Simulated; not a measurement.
Gas-phase electronic energies from the program, PBE0-D4/def2-TZVP geometries. CBS: MP2 limit from def2 TZ/QZ plus the TZ coupled-cluster correction, frozen cores. Functionals use def2-TZVPP. B3LYP here is the variant with VWN-RPA as its local correlation; programs differ in this. One conformer a species, not always the lowest.

Consider the ligand exchange at the Si–N bond: `CN[SiH](C)S` + `O[SiH3]` → `C[SiH](S)O[SiH3]` + CH₃NH₂.

Q: Is it downhill or uphill in electronic energy at CCSD(T)/CBS, and by how much? (An estimate is asked.)

A: The calculation gave: Downhill: ΔE = -0.69 eV.

Q: What do these levels give: B3LYP-D4, ωB97X-V, B3LYP, HF/def2-TZVPP, SCS-MP2/def2-TZVPP, SCS-MP2/def2-QZVPP? (An estimate is asked.)

A: The calculation gave: B3LYP-D4 -0.71, ωB97X-V -0.69, B3LYP -0.70, HF/def2-TZVPP -0.81, SCS-MP2/def2-TZVPP -0.70, SCS-MP2/def2-QZVPP -0.71 eV.

Largest T1 diagnostic among the species: 0.011.

In def2-TZVPP, CCSD(T) changes the Hartree–Fock value by +0.12 eV (the triples alone add +0.02 eV) and MP2 changes it by +0.14 eV.

Wall-clock times of runs on species here (6 to 14 atoms): PBE0-D4/def2-TZVPP single point (4 runs), 1 to 6.5 s each; CCSD(T)/def2-TZVPP single point (4 runs), 5.5 s to 14 min each. They ran on 2 to 4 threads of Arm Neoverse V1 (where recorded). Some hosts were shared, so the times are rough. The program was a development build.
